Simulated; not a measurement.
Q: The mean radii <r> (bohr) of the occupied orbitals of an atom or ion are listed with their occupations. Calculated with a radial shooting solver on a logarithmic mesh with Libxc functionals: scalar-relativistic Kohn-Sham, r2SCAN, spin-polarised, spherical densities, finite nucleus; meta-GGA in the generalised Kohn-Sham scheme; Fermi nuclear charge, rms radius of each element as measured or else 0.836 A^(1/3) + 0.57 fm.

| orbital | occ. | <r> |
|---|---|---|
| 1s up | 1 | 0.01301 |
| 1s down | 1 | 0.01301 |
| 2s up | 1 | 0.05425 |
| 2s down | 1 | 0.05422 |
| 2p up | 3 | 0.05088 |
| 2p down | 3 | 0.05085 |
| 3s up | 1 | 0.1343 |
| 3s down | 1 | 0.1344 |
| 3p up | 3 | 0.1368 |
| 3p down | 3 | 0.1370 |
| 3d up | 2 | 0.1227 |

Name the element and its charge. Open shells, if any, are filled with parallel spins first.

A: Z = 95, americium, charge +75: Am75+ in [Ar] 3d2. The 1s radius gives Z: for a bare nucleus <r> = (2 gamma + 1)/(2Z) with gamma = sqrt(1 - (Z/c)^2), 0.01285 bohr for Z = 95, and screening makes it slightly larger (0.01301 here). The occupations add up to 20, and the charge is Z minus that.

Cost: the calculation behind this needed 0.14 s of wall time on one thread (processor not recorded).
